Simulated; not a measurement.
The numbers below are computed, except where a source is named.
Species: As I. Configuration: [Ar] 3d10 4s2 4p3. Code: a radial shooting solver on a logarithmic mesh with Libxc functionals. Model: Dirac Kohn-Sham, LDA (Slater exchange, Perdew-Wang correlation), spin-unpolarised, spherical densities, point nucleus; open shells are shared between the two j in proportion to 2j + 1; speed of light set to 102.777 atomic units (0.75 times the physical value, a model run).

Unscreened Slater integrals over Kohn-Sham orbitals (eV). Large and small components are both included. Empty in this configuration: 5s1/2.

\begin{tabular}{lr}
integral & value \\ \hline
F0(4p3/2,4p3/2) & 9.6045 \\
F2(4p3/2,4p3/2) & 4.8580 \\
F0(4p3/2,4p1/2) & 9.7924 \\
G2(4p3/2,4p1/2) & 4.9449 \\
F0(4p3/2,4s1/2) & 10.898 \\
G1(4p3/2,4s1/2) & 6.7420 \\
F0(4p3/2,3d5/2) & 12.800 \\
F2(4p3/2,3d5/2) & 2.3287 \\
G1(4p3/2,3d5/2) & 0.81667 \\
G3(4p3/2,3d5/2) & 0.71328 \\
F0(4p3/2,5s1/2) & 4.3702 \\
G1(4p3/2,5s1/2) & 0.42980 \\
F0(4p1/2,4p1/2) & 9.9928 \\
F0(4p1/2,4s1/2) & 11.179 \\
G1(4p1/2,4s1/2) & 7.1079 \\
F0(4p1/2,3d5/2) & 13.276 \\
G3(4p1/2,3d5/2) & 0.79202 \\
F0(4p1/2,5s1/2) & 4.3861 \\
G1(4p1/2,5s1/2) & 0.38069 \\
F0(4s1/2,4s1/2) & 12.909 \\
F0(4s1/2,3d5/2) & 16.554 \\
G2(4s1/2,3d5/2) & 1.5689 \\
F0(4s1/2,5s1/2) & 4.4747 \\
G0(4s1/2,5s1/2) & 0.16596 \\
F0(3d5/2,3d5/2) & 36.712 \\
F2(3d5/2,3d5/2) & 17.214 \\
F4(3d5/2,3d5/2) & 10.755 \\
F0(3d5/2,5s1/2) & 4.6693 \\
G2(3d5/2,5s1/2) & 0.081087 \\
F0(5s1/2,5s1/2) & 3.3700 \\
\end{tabular}

Cost: the run behind this took 0.15 s of wall time on one thread (processor not recorded).
